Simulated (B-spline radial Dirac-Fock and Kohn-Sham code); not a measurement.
Method: relaxed Dirac-Fock hole states (ΔSCF) with Breit and QED corrections and a finite nucleus. Computed with a B-spline atomic structure program. Free neutral atoms.

Question: Order these X-ray lines by photon energy, lowest first.
A. Hf Lη
B. Co Kβ1
C. Hg Lγ4
D. Np Lℓ
E. Ac Lη
F. Rb Kα1

Answer: B (7646.7 eV), A (8133.1 eV), D (11861.3 eV), F (13393.7 eV), E (14072.7 eV), C (14783.5 eV).
